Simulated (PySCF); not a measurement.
Isomers of C8H11NSi, mass 149.066 u with the commonest isotopes. Method: PBE0/pcSseg-1 in PySCF (dipole) on a GFN2-xTB geometry, gas phase. One conformer each, none proved a minimum here; rigid rotors.

Question: Order these by dipole moment, smallest first.
A. `[CH2:1]=[C:2]1[CH2:3][C@:4]([C:5]#[N:6])([C:7](=[CH2:8])[CH3:9])[SiH2:10]1` with C3–C4–C7–C8 13°, C1–C2–C3–C4 165°, C2–C3–C4–C5 -100°, C3–C4–Si10–C2 -9°, C1–C2–Si10–C4 -167°
B. `[cH:1]1[cH:2][cH:3][c:4]([C@@H:5]2[CH2:6][CH2:7][SiH2:8]2)[n:9][cH:10]1` with C3–C4–C5–C6 -133°, C4–C5–C6–C7 -131°, C5–C6–C7–Si8 12°, C6–C7–Si8–C5 -10°, C4–C5–Si8–C7 128°
C. `[N:1]#[C:2][C:3](/[CH:4]=[CH:5]\[CH:6]1[CH2:7][CH2:8]1)=[CH:9]\[SiH3:10]` with C2–C3–C4–C5 1°, C4–C5–C6–C7 148°
D. `[cH:1]1[cH:2][cH:3][c:4]([CH:5]2[CH2:6][SiH2:7][CH2:8]2)[n:9][cH:10]1` with C3–C4–C5–C6 -55°
E. `[cH:1]1[cH:2][c:3]([CH:4]2[CH2:5][SiH2:6][CH2:7]2)[cH:8][cH:9][n:10]1` with C2–C3–C4–C5 -56°

Answer: B (1.45 D), D (1.70 D), E (2.80 D), C (3.28 D), A (4.07 D).

Question: Order these by rotational constant A, smallest first.
A. `[CH:1]#[C:2][Si@:3]1([CH3:4])[CH2:5][C@@H:6]([CH2:7][C:8]#[N:9])[CH2:10]1` with C5–C6–C7–C8 57°, C2–Si3–C5–C6 -101°, Si3–C5–C6–C7 -133°, C5–C6–C10–Si3 10°, C2–Si3–C10–C6 101°
B. `[N:1]#[C:2][C:3](/[CH:4]=[CH:5]\[CH:6]1[CH2:7][CH2:8]1)=[CH:9]\[SiH3:10]` with C2–C3–C4–C5 1°, C4–C5–C6–C7 148°
C. `[cH:1]1[cH:2][cH:3][c:4]([C@@H:5]2[CH2:6][CH2:7][SiH2:8]2)[n:9][cH:10]1` with C3–C4–C5–C6 -133°, C4–C5–C6–C7 -131°, C5–C6–C7–Si8 12°, C6–C7–Si8–C5 -10°, C4–C5–Si8–C7 128°
D. `[cH:1]1[cH:2][c:3]([C@H:4]2[CH2:5][CH2:6][SiH2:7]2)[cH:8][cH:9][n:10]1` with C2–C3–C4–C5 140°
E. `[CH2:1]=[C:2]1[CH2:3][C@:4]([C:5]#[N:6])([C:7](=[CH2:8])[CH3:9])[SiH2:10]1` with C3–C4–C7–C8 13°, C1–C2–C3–C4 165°, C2–C3–C4–C5 -100°, C3–C4–Si10–C2 -9°, C1–C2–Si10–C4 -167°
F. `[cH:1]1[cH:2][c:3]([CH:4]2[CH2:5][SiH2:6][CH2:7]2)[cH:8][cH:9][n:10]1` with C2–C3–C4–C5 -56°

Answer: E (1659 MHz), A (2222 MHz), D (2755 MHz), C (2843 MHz), B (2994 MHz), F (3118 MHz).

Question: Order these by radius of gyration √(Σ m r²/M), smallest first.
A. `[CH2:1]=[C:2]1[CH2:3][C@:4]([C:5]#[N:6])([C:7](=[CH2:8])[CH3:9])[SiH2:10]1` with C3–C4–C7–C8 13°, C1–C2–C3–C4 165°, C2–C3–C4–C5 -100°, C3–C4–Si10–C2 -9°, C1–C2–Si10–C4 -167°
B. `[CH:1]#[C:2][Si@:3]1([CH3:4])[CH2:5][C@@H:6]([CH2:7][C:8]#[N:9])[CH2:10]1` with C5–C6–C7–C8 57°, C2–Si3–C5–C6 -101°, Si3–C5–C6–C7 -133°, C5–C6–C10–Si3 10°, C2–Si3–C10–C6 101°
C. `[cH:1]1[cH:2][cH:3][c:4]([C@@H:5]2[CH2:6][CH2:7][SiH2:8]2)[n:9][cH:10]1` with C3–C4–C5–C6 -133°, C4–C5–C6–C7 -131°, C5–C6–C7–Si8 12°, C6–C7–Si8–C5 -10°, C4–C5–Si8–C7 128°
D. `[N:1]#[C:2][C:3](/[CH:4]=[CH:5]\[CH:6]1[CH2:7][CH2:8]1)=[CH:9]\[SiH3:10]` with C2–C3–C4–C5 1°, C4–C5–C6–C7 148°
E. `[cH:1]1[cH:2][c:3]([CH:4]2[CH2:5][SiH2:6][CH2:7]2)[cH:8][cH:9][n:10]1` with C2–C3–C4–C5 -56°

Answer: A (2.232 Å), C (2.356 Å), E (2.423 Å), B (2.458 Å), D (2.765 Å).

| SMILES | point group | Ia (u·Å²) | Ib (u·Å²) | Ic (u·Å²) | κ | μa (D) | μb (D) | μc (D) |
| --- | --- | --- | --- | --- | --- | --- | --- | --- |
| c1ccc([C@@H]2CC[SiH2]2)nc1 | C1 | 177.75 | 725.69 | 750.86 | -0.98 | 0.90 | 1.14 | 0.00 |
| C=C1C[C@](C#N)(C(=C)C)[SiH2]1 | C1 | 304.65 | 568.68 | 612.57 | -0.85 | 1.34 | 3.68 | 1.11 |
| N#CC(/C=C\C1CC1)=C\[SiH3] | near Cs | 168.81 | 993.34 | 1116.93 | -0.96 | 1.19 | 3.06 | 0.00 |
| c1cc([C@H]2CC[SiH2]2)ccn1 | C1 | 183.43 | 730.12 | 764.50 | -0.97 | 3.17 | 0.56 | 0.43 |
| c1cc(C2C[SiH2]C2)ccn1 | Cs | 162.09 | 760.12 | 827.93 | -0.96 | 2.61 | 1.02 | 0.00 |
| c1ccc(C2C[SiH2]C2)nc1 | near Cs | 162.99 | 744.48 | 813.09 | -0.95 | 0.10 | 1.70 | 0.02 |
| C#C[Si@]1(C)C[C@@H](CC#N)C1 | near Cs | 227.39 | 723.35 | 850.49 | -0.87 | 1.92 | 2.80 | 0.01 |

Time and hardware: 7 timed runs behind this (PBE0/pcSseg-1 NMR shielding; inputs of 21 atoms) took 62 s to 2.8 min of wall time each (median 1.8 min), on one thread of various Arm Neoverse and Intel Xeon processors. The hosts were shared, so the times are rough.
